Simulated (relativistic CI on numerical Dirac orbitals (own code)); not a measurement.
Calculated levels, Th XLIII

Method of calculation: Dirac-Coulomb-Breit CI, KLI orbitals optimised for each configuration, model QED, unscaled Slater integrals (own radial code, finite nucleus).

CI space (outside the closed core [Ar] 3d10): 4s2 4p6 4d10 4f2, 4s2 4p6 4d9 4f3, 4s2 4p6 4d10 4f 5s, 4s2 4p5 4d10 4f3, 4s2 4p6 4d10 4f 5p, 4s2 4p6 4d10 5s2, 4s 4p6 4d10 4f3, 4s2 4p6 4d10 5s 5p, 4s2 4p6 4d10 4f 5d, 4s2 4p6 4d9 4f2 5s, 4s2 4p6 4d10 5p2, 4s2 4p6 4d10 5s 5d, 4s2 4p6 4d10 4f 5f, 4s2 4p6 4d9 4f2 5p, 4s2 4p6 4d10 5p 5d, 4s2 4p6 4d10 4f 5g, 4s2 4p6 4d10 4f 6s, 4s2 4p6 4d10 5d2, 4s2 4p6 4d10 4f 6p, 4s2 4p5 4d10 4f2 5s, 4s2 4p6 4d10 4f 6d, 4s2 4p6 4d10 4f 6f, 4s2 4p6 4d10 4f 7s, 4s 4p6 4d10 4f 5s2, 4s2 4p6 4d10 4f 7p, 4s 4p6 4d10 4f2 5s, 4s 4p6 4d10 4f 5p2, 4p6 4d10 4f4, 4p6 4d9 4f5, 4p5 4d10 4f5, 4p6 4d10 4f2 5s2, 4p6 4d9 4f3 5s2, 4p5 4d10 4f3 5s2, 4p6 4d10 4f 5s2 5p, 4p6 4d10 4f 5s2 5d. Double excitations out of closed p, d and f shells are left out; levels of such configurations are missing from the list, as are those of other unlisted configurations, and high levels can miss mixing partners. These lack a partner that the ground configuration has and come out too high: 4s2 4p6 4d9 4f2 5s, 4s2 4p6 4d9 4f2 5p, 4s2 4p5 4d10 4f2 5s.

The lowest level is 4s2 4p6 4d10 4f2 3H_4, with 82 % of that term; Hund's rules for 4s2 4p6 4d10 4f2 give 3H with J = 4, in agreement.

```
No.     Configuration  Term   J   E (eV)    %  Landé g        jj configuration (%)
  1  4s2 4p6 4d10 4f2    3H   4    0.000   82    0.835                4f5/2^2 (99)
  2  4s2 4p6 4d10 4f2    3F   2    4.235   74    0.761                4f5/2^2 (96)
  3  4s2 4p6 4d10 4f2    3H   5   12.384  100    1.027           4f5/2 4f7/2 (100)
  4  4s2 4p6 4d10 4f2    1G   4   14.689   45    1.063            4f5/2 4f7/2 (99)
  5  4s2 4p6 4d10 4f2    3F   3   14.948  100    1.078           4f5/2 4f7/2 (100)
  6  4s2 4p6 4d10 4f2    3P   0   15.800   80                         4f5/2^2 (94)
  7  4s2 4p6 4d10 4f2    3H   6   19.496   57    1.089            4f5/2 4f7/2 (80)
  8  4s2 4p6 4d10 4f2    3P   2   20.951   47    1.159            4f5/2 4f7/2 (93)
  9  4s2 4p6 4d10 4f2    3P   1   24.129  100    1.496           4f5/2 4f7/2 (100)
 10  4s2 4p6 4d10 4f2    3F   4   28.136   58    1.135               4f7/2^2 (100)
 11  4s2 4p6 4d10 4f2    1I   6   28.806   57    1.066                4f7/2^2 (80)
 12  4s2 4p6 4d10 4f2    3P   2   34.971   51    1.229                4f7/2^2 (97)
 13  4s2 4p6 4d10 4f2    1S   0   48.035   80                         4f7/2^2 (94)
 14   4s2 4p6 4d9 4f3   5H°   4  277.973   31    0.924        4d5/2^5 4f5/2^3 (92)
 15   4s2 4p6 4d9 4f3   5H°   3  278.177   42    0.726        4d5/2^5 4f5/2^3 (85)
 16   4s2 4p6 4d9 4f3   5G°   2  279.200   78    0.409        4d5/2^5 4f5/2^3 (85)
 17   4s2 4p6 4d9 4f3   5I°   5  280.723   25    0.943        4d5/2^5 4f5/2^3 (91)
 18   4s2 4p6 4d9 4f3   3D°   2  283.034   26    1.161        4d5/2^5 4f5/2^3 (90)
 19   4s2 4p6 4d9 4f3   5K°   6  283.299   24    0.943        4d5/2^5 4f5/2^3 (93)
 20   4s2 4p6 4d9 4f3   3L°   7  283.322   36    0.943        4d5/2^5 4f5/2^3 (93)
 21   4s2 4p6 4d9 4f3   5D°   1  284.483   31    1.163        4d5/2^5 4f5/2^3 (87)
 22   4s2 4p6 4d9 4f3   3G°   4  286.827   22    1.055        4d5/2^5 4f5/2^3 (85)
 23   4s2 4p6 4d9 4f3   3F°   3  288.304   22    1.106        4d5/2^5 4f5/2^3 (77)
 24   4s2 4p6 4d9 4f3   5D°   0  288.880   71                 4d5/2^5 4f5/2^3 (69)
 25   4s2 4p6 4d9 4f3   5H°   5  288.882   40    1.087  4d5/2^5 4f5/2^2 4f7/2 (89)
 26   4s2 4p6 4d9 4f3   5G°   4  290.775   27    1.131  4d5/2^5 4f5/2^2 4f7/2 (83)
 27   4s2 4p6 4d9 4f3   5H°   6  291.250   36    1.111  4d5/2^5 4f5/2^2 4f7/2 (84)
 28   4s2 4p6 4d9 4f3   5G°   3  291.417   33    1.089  4d5/2^5 4f5/2^2 4f7/2 (87)
 29   4s2 4p6 4d9 4f3   3H°   4  291.579   37    1.009  4d5/2^5 4f5/2^2 4f7/2 (94)
 30   4s2 4p6 4d9 4f3   5D°   3  291.652   23    1.103  4d5/2^5 4f5/2^2 4f7/2 (83)
 31   4s2 4p6 4d9 4f3   5L°   8  292.165   51    1.051  4d5/2^5 4f5/2^2 4f7/2 (96)
 32   4s2 4p6 4d9 4f3   5K°   7  293.144   41    1.071  4d5/2^5 4f5/2^2 4f7/2 (93)
 33   4s2 4p6 4d9 4f3   5G°   3  293.627   24    0.998        4d5/2^5 4f5/2^3 (51)
 34   4s2 4p6 4d9 4f3   3G°   5  294.118   24    1.050  4d5/2^5 4f5/2^2 4f7/2 (84)
 35   4s2 4p6 4d9 4f3   5D°   2  294.123   37    1.483  4d5/2^5 4f5/2^2 4f7/2 (83)
 36   4s2 4p6 4d9 4f3   5H°   5  294.814   24    1.055  4d5/2^5 4f5/2^2 4f7/2 (58)
 37   4s2 4p6 4d9 4f3   3H°   5  295.464   35    1.115  4d5/2^5 4f5/2^2 4f7/2 (78)
 38   4s2 4p6 4d9 4f3   3H°   4  295.507   21    1.064  4d5/2^5 4f5/2^2 4f7/2 (90)
 39   4s2 4p6 4d9 4f3   5P°   1  295.526   27    1.515        4d5/2^5 4f5/2^3 (75)
 40   4s2 4p6 4d9 4f3   3F°   3  295.677   29    1.032  4d5/2^5 4f5/2^2 4f7/2 (62)
 41   4s2 4p6 4d9 4f3   5S°   2  295.735   21    1.237  4d5/2^5 4f5/2^2 4f7/2 (80)
 42   4s2 4p6 4d9 4f3   3H°   6  295.755   33    1.145  4d5/2^5 4f5/2^2 4f7/2 (81)
 43   4s2 4p6 4d9 4f3   5L°   9  295.855   38    1.079  4d5/2^5 4f5/2^2 4f7/2 (84)
 44   4s2 4p6 4d9 4f3   5D°   4  296.829   32    1.229  4d5/2^5 4f5/2^2 4f7/2 (88)
 45   4s2 4p6 4d9 4f3   3I°   7  297.091   27    1.129  4d5/2^5 4f5/2^2 4f7/2 (78)
 46   4s2 4p6 4d9 4f3   5D°   2  297.147   21    1.097        4d5/2^5 4f5/2^3 (52)
 47   4s2 4p6 4d9 4f3   3I°   5  297.228   26    1.039  4d5/2^5 4f5/2^2 4f7/2 (72)
 48   4s2 4p6 4d9 4f3   3M°  10  297.551   44    1.083  4d5/2^5 4f5/2^2 4f7/2 (88)
 49   4s2 4p6 4d9 4f3   3K°   6  297.604   32    1.009  4d5/2^5 4f5/2^2 4f7/2 (89)
 50   4s2 4p6 4d9 4f3   5D°   1  297.764   40    0.998  4d5/2^5 4f5/2^2 4f7/2 (89)
 51   4s2 4p6 4d9 4f3   3I°   7  298.040   36    1.065  4d5/2^5 4f5/2^2 4f7/2 (94)
 52   4s2 4p6 4d9 4f3   3F°   4  298.047   18    1.047        4d5/2^5 4f5/2^3 (57)
 53   4s2 4p6 4d9 4f3   3F°   2  298.491   42    0.803  4d5/2^5 4f5/2^2 4f7/2 (77)
 54   4s2 4p6 4d9 4f3   3H°   6  298.906   24    1.092  4d5/2^5 4f5/2^2 4f7/2 (90)
 55   4s2 4p6 4d9 4f3   3L°   8  298.932   29    1.101  4d5/2^5 4f5/2^2 4f7/2 (83)
 56   4s2 4p6 4d9 4f3   3P°   0  299.871   49           4d5/2^5 4f5/2^2 4f7/2 (71)
 57   4s2 4p6 4d9 4f3   3H°   4  299.958   30    1.024  4d5/2^5 4f5/2^2 4f7/2 (72)
 58   4s2 4p6 4d9 4f3   3G°   3  300.051   24    1.092  4d5/2^5 4f5/2^2 4f7/2 (89)
 59   4s2 4p6 4d9 4f3   5H°   6  300.639   32    1.087  4d5/2^5 4f5/2^2 4f7/2 (83)
 60   4s2 4p6 4d9 4f3   3D°   2  300.682   29    1.213  4d5/2^5 4f5/2^2 4f7/2 (90)
 61   4s2 4p6 4d9 4f3   3K°   8  302.163   30    1.074  4d5/2^5 4f5/2^2 4f7/2 (78)
 62   4s2 4p6 4d9 4f3   3F°   2  302.224   39    0.857  4d5/2^5 4f5/2^2 4f7/2 (91)
 63   4s2 4p6 4d9 4f3   1H°   5  302.296   23    1.031  4d5/2^5 4f5/2^2 4f7/2 (73)
 64   4s2 4p6 4d9 4f3   3D°   1  303.335   52    1.017  4d5/2^5 4f5/2^2 4f7/2 (95)
 65   4s2 4p6 4d9 4f3   3S°   1  303.423   29    1.570  4d5/2^5 4f5/2^2 4f7/2 (78)
 66   4s2 4p6 4d9 4f3   3H°   4  303.679   19    1.071  4d5/2^5 4f5/2^2 4f7/2 (77)
 67   4s2 4p6 4d9 4f3   3G°   3  303.754   40    0.993  4d5/2^5 4f5/2^2 4f7/2 (87)
 68   4s2 4p6 4d9 4f3   5I°   6  303.925   31    1.071  4d5/2^5 4f5/2^2 4f7/2 (78)
 69   4s2 4p6 4d9 4f3   3G°   4  304.213   26    1.150  4d5/2^5 4f5/2 4f7/2^2 (83)
 70   4s2 4p6 4d9 4f3   3I°   6  304.565   34    1.094  4d5/2^5 4f5/2 4f7/2^2 (51)
```

Energies count from the lowest computed level; ° marks odd parity. Filled j subshells are mostly left out of the jj labels.

The mean weight of the leading LS term, summed over parents, in these 70 levels is 40 %, and that of the leading jj configuration (from the same eigenvectors) 84 %, so jj coupling describes them better and the LS labels are nominal.

At this charge energies of transitions that change n are usually good to better than 1 %, and those within a shell (Δn = 0) to a few per cent.

LS names give the leading component of a level, which can be under half, so a name can repeat, a term be missing and a line seem to break the LS rules.

Cost: the run behind this took 9.7 s of wall time on one thread of Intel Xeon Platinum 8375C (Ice Lake). The host was shared with other jobs, which can slow a run.
